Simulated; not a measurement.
The same path of ClGeH3O + H5NSi (13 atoms, charge 0, multiplicity 1) was run twice with different band settings. Lost on the way: Ge1–Cl2, N7–H13. Made: Ge1–N7, Cl2–H13.

Theory: RKS BLYP-D4/def2-SVP.

Relaxed end points:

```xyz
13
Properties=species:S:1:pos:R:3
Ge -0.444 0.375 0.090
Cl -1.360 0.330 2.095
H 1.050 0.724 0.171
H -1.321 1.366 -0.730
O -0.580 -1.264 -0.671
H -1.498 -1.440 -0.958
N 1.182 -1.951 1.558
H 0.583 -2.254 0.780
Si 2.859 -2.439 1.604
H 3.139 -3.896 1.892
H 3.462 -2.131 0.264
H 3.547 -1.642 2.675
H 0.634 -1.909 2.422
```

```xyz
13
Properties=species:S:1:pos:R:3
Ge -0.056 -0.502 -0.064
Cl 0.641 0.771 3.377
H 0.837 0.746 -0.145
H -1.560 -0.283 0.249
O 0.200 -1.307 -1.663
H -0.368 -2.095 -1.777
N 0.597 -1.588 1.343
H -0.116 -2.230 1.714
Si 2.267 -2.211 1.377
H 2.444 -3.460 0.561
H 3.129 -1.124 0.820
H 2.635 -2.516 2.797
H 0.603 -0.334 2.603
```

Common settings: movable images 7; climbing image yes; spring 5.0 eV/Å²; optimiser quadratic models (default); force threshold 0.05 eV/Å; iteration limit 60; end points relaxed.

| run | start path |
| --- | --- |
| 1 | through a guess of the saddle point |
| 2 | straight line |

Question: What does each run give, and how far can it be trusted?

Answer: Run 1: converged after 26 iterations, highest image 0.683 eV above the first end. Beside the main top the profile has a ripple of under 15 meV (maxima at images 1, 5), which may be a very shallow well or noise. A vibrational analysis at the climbing image gives one clearly imaginary mode, 133i cm⁻¹: a first-order saddle point.
Run 2: converged after 24 iterations, highest image 0.692 eV above the first end. The order of the point at the top wasn't checked.
The orbitals stay closed-shell, which can raise the energy where a bond breaks towards radicals; this wasn't checked here.

Wall-clock times: BLYP-D4/def2-SVP relaxation (2 runs, 13 atoms), 24 to 30 s each; BLYP-D4/def2-SVP vibrational analysis, 70 s; BLYP-D4/def2-SVP path search (2 runs, 13 atoms), 3.9 to 4.7 min each. They ran on 4 threads of Arm Neoverse V2. Launch command: `dft run input.yaml --threads 4 --pin off --max-ram 5120MiB --backend cpu --events-out ev --progress --plain --runs-dir out`. Each time covers all that its run computed. The hosts were shared, so the times are rough. The program was a development build.
